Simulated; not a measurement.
Cm18+, 78 electrons, occupied as [Xe] 4f14 5d10 (the NIST ground configuration).

Method: Dirac Kohn-Sham, PBE, spin-unpolarised, spherical densities, finite nucleus; Fermi nuclear charge, rms radius 5.8153 fm; computed with a radial shooting solver on a logarithmic mesh with Libxc functionals.

Energy parts (eV):
part                       energy
total                  -850184.53
kinetic                1065581.23
electron-nucleus      -2188128.55
Hartree                 286091.23
exchange-correlation    -13728.44

Orbitals (lengths in bohr, moments of r in powers of bohr):
| orbital | occ. | eigenvalue (eV) | <r^2> | <r^4> | <r> | small-component weight |
|---|---|---|---|---|---|---|
| 1s1/2 | 2 | -128721.9 | 0.0002319 | 1.560e-07 | 0.01281 | 1.41e-01 |
| 2s1/2 | 2 | -24731.31 | 0.003390 | 0.00002069 | 0.05290 | 3.34e-02 |
| 2p1/2 | 2 | -23925.72 | 0.002309 | 0.00001164 | 0.04254 | 3.37e-02 |
| 2p3/2 | 4 | -19186.63 | 0.003469 | 0.00002369 | 0.05333 | 2.79e-02 |
| 3s1/2 | 2 | -6598.164 | 0.02195 | 0.0007338 | 0.1380 | 1.16e-02 |
| 3p1/2 | 2 | -6224.040 | 0.01961 | 0.0006158 | 0.1292 | 1.15e-02 |
| 3p3/2 | 4 | -5119.588 | 0.02567 | 0.001031 | 0.1485 | 9.85e-03 |
| 3d3/2 | 4 | -4524.614 | 0.01915 | 0.0006453 | 0.1277 | 9.74e-03 |
| 3d5/2 | 6 | -4306.082 | 0.02075 | 0.0007458 | 0.1334 | 9.33e-03 |
| 4s1/2 | 2 | -1985.524 | 0.1006 | 0.01449 | 0.2983 | 4.28e-03 |
| 4p1/2 | 2 | -1813.309 | 0.09967 | 0.01455 | 0.2957 | 4.18e-03 |
| 4p3/2 | 4 | -1518.066 | 0.1259 | 0.02304 | 0.3330 | 3.53e-03 |
| 4d3/2 | 4 | -1243.671 | 0.1237 | 0.02345 | 0.3277 | 3.32e-03 |
| 4d5/2 | 6 | -1190.034 | 0.1318 | 0.02653 | 0.3386 | 3.17e-03 |
| 4f5/2 | 6 | -829.3317 | 0.1215 | 0.02574 | 0.3230 | 2.83e-03 |
| 4f7/2 | 8 | -814.7641 | 0.1253 | 0.02728 | 0.3283 | 2.77e-03 |
| 5s1/2 | 2 | -713.7598 | 0.4085 | 0.2304 | 0.6049 | 1.48e-03 |
| 5p1/2 | 2 | -643.3084 | 0.4342 | 0.2636 | 0.6226 | 1.39e-03 |
| 5p3/2 | 4 | -565.6759 | 0.5355 | 0.3982 | 0.6921 | 1.18e-03 |
| 5d3/2 | 4 | -459.0898 | 0.6199 | 0.5473 | 0.7421 | 1.02e-03 |
| 5d5/2 | 6 | -446.4052 | 0.6535 | 0.6068 | 0.7623 | 9.74e-04 |

The highest occupied level is 5d5/2 at -446.41 eV. Summed over all electrons, <r^2> = 14.56 bohr^2, which gives a Langevin (diamagnetic) susceptibility term of -11.5 x 10^-6 cm^3/mol. The density falls to 0.001 e/bohr^3 at r = 1.82 bohr. The electron density at the nucleus is 8.667e+06 e/bohr^3. For comparison, the ionisation energy in NIST's Atomic Spectra Database is 460 eV (theoretical). In exact Kohn-Sham theory the highest level is minus the ionisation energy, but local and semilocal functionals leave it too shallow, through self-interaction and a potential that decays too fast; potentials with the right tail come closer.

Time and hardware: the run behind this took 0.14 s of wall time on one thread of Arm Neoverse V2. The host was shared, so the time is rough.
